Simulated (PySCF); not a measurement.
Constitutional and geometric isomers with formula CH4S4. Isolated molecules, 0 K electronic values unless said otherwise. One relaxed conformer stands for each flexible species; it need not be the lowest. Strings in code marks are SMILES.

The HOMO–LUMO gap from two functionals at the same geometries (PBE0-D3(BJ)/def2-TZVP), both in PySCF: PBE-D3(BJ)/def2-TZVP and ωB97X-D3(BJ)/def2-TZVP. 

| species | ωB97X-D3(BJ)/def2-TZVP (eV) |
|---|---|
| `CSSSS` | 10.08 |
| `SSSCS` | 10.22 |
| `SSC(S)S` | 10.29 |
| `SSCSS` | 10.81 |
| `SC(S)(S)S` | 10.35 |

Question: What does PBE-D3(BJ)/def2-TZVP give for each?

Answer: 
- `CSSSS`: 3.57
- `SSSCS`: 3.55
- `SSC(S)S`: 3.48
- `SSCSS`: 4.05
- `SC(S)(S)S`: 3.57
Over these rows, drawn at random from the members with no instability flagged (it was tested for open shells, ions and some series alone), PBE minus ωB97X-D3(BJ): mean -6.71 eV, from -6.81 eV to -6.52 eV.
